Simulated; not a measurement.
Consider the formal exchange of groups at a B–Al bond: `[BH2][AlH][O]C` + `C#CN` → `BC#C` + `C[O][AlH][NH2]`.

Gas-phase electronic energies from the program, PBE0-D4/def2-TZVP geometries. CCSD(T)/CBS adds triple-zeta CCSD(T) − MP2 to the extrapolated MP2 energy (def2 sets, frozen cores). This one scheme is used for every species. Functionals use def2-TZVPP. B3LYP here is the variant with VWN-RPA as its local correlation; programs differ in this. HSE06 is defined as in plane-wave codes. Each species was taken in one conformer, which may not be the lowest.

| level | ΔE (kJ/mol) | difference from CCSD(T)/CBS |
| --- | --- | --- |
| LDA (SPW92) | -219.0 | 25.5 |
| PBE-D4 | -222.0 | 22.5 |
| revPBE-D4 | -222.2 | 22.3 |
| BLYP-D4 | -238.3 | 6.2 |
| r2SCAN-D4 | -241.3 | 3.2 |
| B97M-V | -245.5 | -1.0 |
| PBE0-D4 | -223.2 | 21.3 |
| B3LYP-D4 | -238.1 | 6.4 |
| r2SCANh-D4 | -240.2 | 4.3 |
| r2SCAN0-D4 | -238.4 | 6.1 |
| HSE06-D4 | -223.4 | 21.1 |
| BHLYP-D4 | -240.7 | 3.8 |
| B2PLYP | -245.1 | -0.6 |
| PBE-QIDH | -235.1 | 9.4 |
| PBE | -221.9 | 22.6 |
| revPBE | -221.2 | 23.3 |
| BLYP | -237.8 | 6.7 |
| r2SCAN | -241.4 | 3.1 |
| PBE0 | -223.2 | 21.3 |
| B3LYP | -237.9 | 6.6 |
| r2SCANh | -240.2 | 4.3 |
| r2SCAN0 | -238.4 | 6.1 |
| HSE06 | -223.4 | 21.1 |
| BHLYP | -240.8 | 3.7 |
| CAM-B3LYP | -238.0 | 6.5 |
| LC-ωPBE | -222.1 | 22.4 |
| HF/def2-SVP | -225.2 | 19.3 |
| MP2/def2-SVP | -236.5 | 8.0 |
| CCSD/def2-SVP | -224.3 | 20.2 |
| CCSD(T)/def2-SVP | -225.4 | 19.1 |
| HF/def2-TZVPP | -240.3 | 4.2 |
| MP2/def2-TZVPP | -252.6 | -8.1 |
| SCS-MP2/def2-TZVPP | -249.4 | -4.9 |
| CCSD/def2-TZVPP | -240.1 | 4.4 |
| HF/def2-QZVPP | -241.9 | 2.6 |
| MP2/def2-QZVPP | -254.9 | -10.4 |
| SCS-MP2/def2-QZVPP | -251.8 | -7.3 |
| HF/CBS(def2) | -242.1 | 2.4 |
| MP2/CBS(def2) | -255.6 | -11.1 |
| CCSD/CBS(def2) | -243.1 | 1.4 |
| CCSD(T)/CBS | -244.5 | 0 |

Largest T1 diagnostic among the species: 0.014.

Leaving LDA and LC-ωPBE aside and taking each functional with its dispersion term where it has one, the values spread over 23.4 kJ/mol, from B97M-V to PBE-D4. From BLYP to BHLYP (50 % exact exchange), in def2-TZVPP and without D4, ΔE moves by −3.1 kJ/mol.

CCSD(T)/CBS has its own doubt, a few kJ/mol and more with outer-core shells, so smaller differences from it don't rank the levels.

Wall times of runs on species here (6 to 10 atoms): HSE06-D4/def2-TZVPP single point (2 runs), 0.6 to 1.8 s each; CCSD(T)/def2-SVP single point (4 runs), 0.4 to 7 s each; r2SCAN0-D4/def2-TZVPP single point (4 runs), 0.9 to 6.5 s each; PBE-D4/def2-TZVPP single point (4 runs), 0.6 to 12 s each; PBE0-D4/def2-TZVP relaxation (4 runs), 4.1 to 83 s each; MP2/def2-QZVPP single point (2 runs), 23 s to 19 min each. They ran on 2 threads of Arm Neoverse V1 (where recorded). Some hosts were shared, so the times are rough. The program was a development build.
